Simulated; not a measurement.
A set of 12 reactions (ligand exchange), with CCSD(T)/CBS values in kJ/mol:

```
                                                                reaction      ΔE
   `C[BH][GeH2][SiH3]` + `NC(O)(O)F` → `NC(O)(F)O[SiH3]` + `C[BH][GeH3]`   -55.6
           `NC[SiH2]Cl` + `CO[SiH](F)S` → `CO[SiH](F)S[SiH2]Cl` + CH₃NH₂   -74.9
      `[InH2][BH][TeH]` + `B[SiH](F)S` → `B[SiH](F)[S][InH2]` + `B[TeH]`  -139.2
`N=[C]([AlH2])[SiH3]` + `N[SiH2]CF` → `FC[SiH2][NH][AlH2]` + `N=C[SiH3]`  -141.8
                            `O[SiH](Cl)CF` + HCl → `O[SiH](Cl)Cl` + `CF`  -120.5
                 `[GeH3][CH]=[Se]` + `NC=O` → `O=C[NH][GeH3]` + `C=[Se]`   -25.4
                    `C[BH][GeH2][SiH3]` + H–F → `[F][GeH2][SiH3]` + `BC`   -39.6
       `C[SiH2][NH][GeH3]` + `O[AsH2]` → `C[SiH2][AsH]O` + `[NH2][GeH3]`    33.7
                   `O=C=C[SiH3]` + `O[SiH3]` → `[SiH3]O[SiH3]` + `C=C=O`   -73.0
`BN(B)CC=C` + `[CH3][GeH]([NH2])[F]` → `B[NH][GeH]([CH3])[F]` + `BNCC=C`   -40.5
                     `C[CH](N)[SbH2]` + `NC=O` → `O=C[NH][SbH2]` + `CCN`   -27.6
               `O[Si](O)(O)O` + `O[SiH2]F` → `O[Si](O)(O)O[SiH2]F` + H₂O   -18.5
```

Isolated molecules relaxed with PBE0-D4/def2-TZVP; ΔE leaves out vibrations. CCSD(T)/CBS adds triple-zeta CCSD(T) − MP2 to the extrapolated MP2 energy (def2 sets, frozen cores). This one scheme is used for every species. Functionals use def2-TZVPP. B3LYP here is the variant with VWN-RPA as its local correlation; programs differ in this. Elements past krypton have def2 core potentials. For As, Ge, In, Sb, Se, Te outer-core shells are correlated without core-valence functions, which leaves a few kJ/mol of doubt a bond. Scalar relativity is left out up to krypton. Each species was taken in one conformer, which may not be the lowest. Close contacts that the SMILES don't draw, and that count in the energies: S···B 2.08 Å in `B[SiH](F)S`; S···B 2.09 Å in `B[SiH](F)[S][InH2]`; Al···F 2.01 Å in `FC[SiH2][NH][AlH2]`.

Give the mean, mean absolute and largest difference (level minus CCSD(T)/CBS, kJ/mol) for: PBE-D4, PBE0-D4, B3LYP-D4, ωB97M-V, B2PLYP, PBE, r2SCAN, PBE0, MP2/def2-TZVPP, CCSD/def2-TZVPP, CCSD(T)/def2-TZVPP, MP2/def2-QZVPP, HF/CBS(def2), CCSD/CBS(def2). (Estimate.)

The calculation gave: 
```csv
level,mean,mean absolute,largest
PBE-D4,6.2,10.3,20.6
PBE0-D4,3.9,6.5,14.9
B3LYP-D4,0.1,4.7,17.0
ωB97M-V,0.0,3.7,-14.4
B2PLYP,-0.7,5.5,-19.8
PBE,6.5,11.7,22.4
r2SCAN,0.5,4.4,-11.2
PBE0,4.2,7.8,15.8
MP2/def2-TZVPP,-0.1,2.7,4.3
CCSD/def2-TZVPP,0.2,4.0,10.2
CCSD(T)/def2-TZVPP,0.8,2.4,7.4
MP2/def2-QZVPP,-1.0,3.3,-6.8
HF/CBS(def2),-8.5,14.5,-50.7
CCSD/CBS(def2),-0.7,1.8,-4.3
```

The largest T1 diagnostic in the set is 0.017, for `O=C[NH][SbH2]` (customary mark 0.02).

CCSD(T)/CBS is a level of theory with its own doubt, and the functionals carry their triple-zeta basis error, so these figures describe this set and don't rank the functionals.

Wall-clock times of runs on species here (2 to 15 atoms): PBE-D4/def2-TZVPP single point (46 runs), 0.2 to 14 s each on 2 to 4 threads, plus one NVIDIA H100 GPU for 2 of the runs; B3LYP-D4/def2-TZVPP single point (46 runs), 0.25 to 14 s each on 2 to 4 threads, plus one NVIDIA H100 GPU for 2 of the runs; wB97M-V/def2-TZVPP single point (46 runs), 0.55 to 18 s each on 2 to 4 threads, plus one NVIDIA H100 GPU for 2 of the runs; MP2/def2-QZVPP single point (35 runs), 4.3 to 43 s each on 2 to 4 threads, plus one NVIDIA H100 GPU for 2 of the runs; CCSD(T)/def2-QZVPP single point (10 runs), 0.75 s to 7.5 min each on 2 to 4 threads, plus one NVIDIA H100 GPU for 3 of the runs; PBE0-D4/def2-TZVP vibrational analysis (37 runs), 0.8 s to 4.8 min each on 2 to 4 threads. They ran on various AMD EPYC, Arm Neoverse and Intel Xeon processors (where recorded). Some hosts and some GPUs were shared, so the times are rough. The program was a development build.
